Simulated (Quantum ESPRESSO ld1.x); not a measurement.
The lawrencium ion Lr2+, 101 electrons, occupied as [Rn] 5f14 7s1. Calculated with ld1.x of Quantum ESPRESSO 7.5: Dirac Kohn-Sham, BLYP, spin-unpolarised, spherical densities, point nucleus.

Normalised radial functions P(r) = r R(r) (large component), r in bohr:

```
   r/bohr * 5d5/2, o 7s1/2, + 6d5/2 (the largest magnitude, 1.28, reaches the edge; | marks zero, & curves that meet)
 0.001067                             &o
 0.001711                             &o
 0.002721                             &o
 0.004362                             &o
 0.006994                             &o
  0.01121                             &
  0.01798                            o+*
  0.02859                           o |+  *
  0.04583                            o| +     *
  0.07348                             | o+        *
   0.1178                             |&   *
   0.1874                *         &  |
   0.3004                  *        + o
   0.4816                             |   o+              *
    0.772                        o    |  +                       *
    1.228                    +    o   |        *
    1.968              +              |*         o
    3.156                  +          *            o
     5.06                          +  *    o
    8.047                             &
```

5d5/2: eigenvalue -166.34 eV, 2 radial nodes at r = 0.137, 0.363 bohr, <r> = 0.715 bohr, 90 % of the charge inside 1.04 bohr. 7s1/2: eigenvalue -18.382 eV, 6 radial nodes at r = 0.0123, 0.0523, 0.135, 0.293, 0.609, 1.40 bohr, <r> = 2.99 bohr, 90 % of the charge inside 4.28 bohr. 6d5/2 (empty): eigenvalue -15.109 eV, 3 radial nodes at r = 0.136, 0.351, 0.873 bohr, <r> = 2.50 bohr, 90 % of the charge inside 3.81 bohr.

Time and hardware: the run behind this took 1.2 s (wall time) on one thread (processor not recorded).
